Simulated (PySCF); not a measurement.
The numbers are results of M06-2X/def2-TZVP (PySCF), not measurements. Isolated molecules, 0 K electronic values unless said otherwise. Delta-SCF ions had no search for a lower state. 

Reference species (SMILES): `B` (neutral, multiplicity 1).

```json
{
 "vertical ionisation energy (Delta-SCF)": "13.21 eV",
 "HOMO": "-11.26 eV",
 "HOMO–LUMO gap": "10.26 eV"
}
```

Changed species: `BN(C)C` (X = dimethylamino; the reference has X = H).

Q: Predict the effect on the vertical ionisation energy (Delta-SCF), HOMO and HOMO–LUMO gap.

A: the vertical ionisation energy (Delta-SCF) drops by 3.52 eV, to 9.69 eV; the HOMO goes up by 2.58 eV, to -8.68 eV; the HOMO–LUMO gap decreases by 0.58 eV, to 9.68 eV.
